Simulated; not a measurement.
Reaction (ligand exchange at the Al–C bond): `CO[CH](C)[AlH2]` + `[OH][GaH2]` → `[AlH2][O][GaH2]` + `CCOC`

Calculated with an electronic-structure code (gas phase, PBE0-D4/def2-TZVP geometries, no zero-point term in ΔE). CCSD(T)/CBS adds triple-zeta CCSD(T) − MP2 to the extrapolated MP2 energy (def2 sets, frozen cores). For Ga outer-core shells are correlated without core-valence functions, which leaves a few kJ/mol of doubt a bond. Scalar relativity is left out up to krypton. One conformer a species, not always the lowest.

```tsv
level	ΔE (eV)
HF/def2-SVP	-2.35
HF/def2-QZVPP	-2.31
```

Task: What does CCSD(T)/CBS give? (Best estimate.)

Result: The calculation gave: -1.97 eV. The listed levels differ from it by -0.38, -0.34 eV.

Largest T1 diagnostic among the species: 0.015.

From r2SCAN to r2SCAN0 (25 % exact exchange), in def2-TZVPP and without D4, ΔE moves by −0.05 eV. At CCSD(T), def2-SVP lies −0.13 eV from the extrapolated value and def2-TZVPP −0.04 eV.

CCSD(T)/CBS has its own doubt, a few kJ/mol and more with outer-core shells, so smaller differences from it don't rank the levels.

Wall times of runs on species here (5 to 14 atoms): PBE0-D4/def2-TZVPP single point (4 runs), 2 to 4.3 s each; PBE0-D4/def2-TZVP vibrational analysis (4 runs), 65 s to 5.2 min each. They ran on 2 to 4 threads of Arm Neoverse V2 or Intel Xeon Platinum 8581C (where recorded). Some hosts were shared, so the times are rough. The program was a development build.
